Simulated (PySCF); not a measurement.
## Quadrupole couplings in SMILES O=C=CCI, C3H3IO

Numbering as in the mapped SMILES `[O:1]=[C:2]=[CH:3][CH2:4][I:5]` (H(Xn): hydrogen on atom n).

Calculated values (PySCF 2.14.0): field gradients with picture change, PBE0/pcJ-1 (dyall-v2z on I), spin–orbit X2C-1e with SNSO screening, no solvent, finite nuclei, PBE0-D3(BJ)/def2-SVP geometry.

Quadrupole moments (barn): 127I -0.696, 17O -0.02558.

Task: Give Vzz, the asymmetry η and eQq/h.

Result: 
```csv
nucleus,atoms,Vzz (au),η,eQq/h (MHz)
127I,I5,11.593,0.01,-1895.9
17O,O1,-1.040,0.48,6.25
```

Task: Where would the pure NQR of 127I at I5 lie?

Result: I = 5/2 and η near 0: ν(±1/2 ↔ ±3/2) = 3/20 |eQq/h| = 284 MHz and ν(±3/2 ↔ ±5/2) = 569 MHz, for the free molecule; solids mostly lie some per cent lower.

Task: What do the heavy atoms' gradients become without picture change, and without relativity?

Result: 
```
atoms  with picture change  without  non-relativistic
   I5               11.593   12.579             9.931
```

Vzz in au. Without picture change the untransformed operator acts on decoupled orbitals, whose amplitude near the nucleus is too large.

Of two timed runs behind this (PBE0/pcJ-1 I:dyall-v2z NMR shielding; inputs of 8 atoms), the shorter took 48 s of wall time and the longer 2.6 min, on one thread of Intel Xeon Platinum 8488C. The hosts were shared with other jobs.
